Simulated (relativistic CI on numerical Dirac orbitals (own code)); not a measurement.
# Level scheme of Es4+

Method of calculation: Dirac-Coulomb-Breit CI, separate exchange-only KLI orbitals for each configuration, model QED (radiative potential, 1s self-energy scaled to tabulated hydrogen-like ionisation energies), valence Slater integrals scaled by 0.7 (own radial code, finite nucleus).

Configurations in the expansion (outside the closed core [Rn]): 5f9.

The lowest level is 5f9 6H°_15/2, with 59 % of that term; Hund's rules for 5f9 give 6H° with J = 15/2, in agreement.

```tsv
No.	Configuration	Term	J	E (cm⁻¹)	%	Next component (%)	jj configuration (%)
1	5f9	6H°	15/2	0.0	59	30 4I°	5f7/2^3 (73)
2	5f9	4F°	9/2	6488.7	42	21 6F°	5f7/2^3 (80)
3	5f9	4G°	11/2	7261.3	36	33 6F°	5f7/2^3 (68)
4	5f9	6H°	13/2	9972.3	77	17 4I°	5f5/2^5 5f7/2^4 (79)
5	5f9	4D°	3/2	11778.2	31	23 2P°	5f7/2^3 (85)
6	5f9	6F°	11/2	13849.1	41	32 6H°	5f5/2^5 5f7/2^4 (73)
7	5f9	6H°	9/2	15144.6	38	26 6F°	5f5/2^5 5f7/2^4 (75)
8	5f9	6F°	7/2	15340.9	54	24 4F°	5f5/2^5 5f7/2^4 (67)
9	5f9	6H°	15/2	15516.1	25	25 2K°	5f5/2^5 5f7/2^4 (66)
10	5f9	6H°	7/2	16048.6	38	31 4G°	5f5/2^5 5f7/2^4 (52)
11	5f9	4G°	5/2	16412.3	20	19 6H°	5f7/2^3 (51)
12	5f9	4D°	1/2	18820.6	45	43 6F°	5f5/2^5 5f7/2^4 (85)
13	5f9	6F°	5/2	18828.8	45	24 4D°	5f5/2^5 5f7/2^4 (71)
14	5f9	4K°	17/2	20378.9	47	25 4L°	5f5/2^5 5f7/2^4 (99)
15	5f9	4M°	21/2	21353.3	70	26 2N°	5f5/2^5 5f7/2^4 (91)
16	5f9	4L°	19/2	21804.4	52	25 4M°	5f5/2^5 5f7/2^4 (94)
17	5f9	4P°	5/2	23194.8	33	24 6P°	5f5/2^5 5f7/2^4 (56)
18	5f9	4I°	13/2	23738.7	25	23 4K°	5f5/2^5 5f7/2^4 (81)
19	5f9	6H°	11/2	24733.2	43	22 2H°	5f5/2^4 5f7/2^5 (54)
20	5f9	6H°	9/2	24769.3	27	22 6F°	5f5/2^4 5f7/2^5 (36)
21	5f9	6F°	3/2	25408.9	31	29 4P°	5f5/2^5 5f7/2^4 (61)
22	5f9	4G°	11/2	25501.2	35	26 4I°	5f5/2^5 5f7/2^4 (65)
23	5f9	4D°	7/2	25697.6	32	27 6P°	5f5/2^5 5f7/2^4 (46)
24	5f9	4F°	9/2	27312.2	36	17 6F°	5f5/2^4 5f7/2^5 (52)
25	5f9	4K°	15/2	27711.2	25	25 2K°	5f5/2^5 5f7/2^4 (79)
26	5f9	2H°	9/2	28521.0	27	25 4I°	5f5/2^5 5f7/2^4 (79)
27	5f9	4F°	3/2	29363.9	47	26 2D°	5f5/2^5 5f7/2^4 (66)
28	5f9	4G°	7/2	29664.3	35	17 4H°	5f5/2^5 5f7/2^4 (74)
29	5f9	4F°	5/2	30328.0	34	29 4G°	5f5/2^5 5f7/2^4 (69)
30	5f9	4I°	15/2	30532.6	32	24 4M°	5f5/2^4 5f7/2^5 (83)
31	5f9	4H°	11/2	31045.4	36	26 4G°	5f5/2^5 5f7/2^4 (59)
32	5f9	4D°	5/2	31700.9	25	20 2F°	5f5/2^4 5f7/2^5 (58)
33	5f9	2I°	13/2	31771.9	25	23 2K°	5f5/2^5 5f7/2^4 (50)
34	5f9	2F°	7/2	31860.2	43	26 6F°	5f5/2^4 5f7/2^5 (61)
35	5f9	2D°	3/2	32360.4	28	21 2P°	5f5/2^5 5f7/2^4 (49)
36	5f9	4M°	17/2	32557.1	52	27 4K°	5f5/2^4 5f7/2^5 (78)
37	5f9	4M°	19/2	33754.2	67	20 4L°	5f5/2^4 5f7/2^5 (94)
38	5f9	4H°	13/2	33798.1	28	27 4K°	5f5/2^5 5f7/2^4 (61)
39	5f9	4L°	17/2	33999.5	47	21 4K°	5f5/2^4 5f7/2^5 (69)
40	5f9	4P°	1/2	34534.6	63	27 6F°	5f5/2^4 5f7/2^5 (75)
41	5f9	6P°	5/2	34621.8	32	21 6H°	5f5/2^4 5f7/2^5 (58)
42	5f9	6P°	7/2	34732.0	44	20 4F°	5f5/2^4 5f7/2^5 (65)
43	5f9	4I°	11/2	34997.9	24	24 4G°	5f5/2^4 5f7/2^5 (59)
44	5f9	4G°	9/2	35862.3	27	22 2H°	5f5/2^5 5f7/2^4 (47)
45	5f9	4L°	13/2	36881.8	37	24 4I°	5f5/2^4 5f7/2^5 (56)
```

Energies count from the lowest computed level; ° marks odd parity. Filled j subshells are mostly left out of the jj labels.

The mean weight of the leading LS term, summed over parents, in these 45 levels is 39 %, and that of the leading jj configuration (from the same eigenvectors) 68 %, so jj coupling describes them better and the LS labels are nominal.

One configuration and one scale for all Slater integrals: terms of lower spin can come out thousands of cm⁻¹ low, and their order can be wrong.

LS names give the leading component of a level, which can be under half, so a name can repeat, a term be missing and a line seem to break the LS rules.

Run time: the run behind this took 0.15 s (wall time) on one thread (processor not recorded).
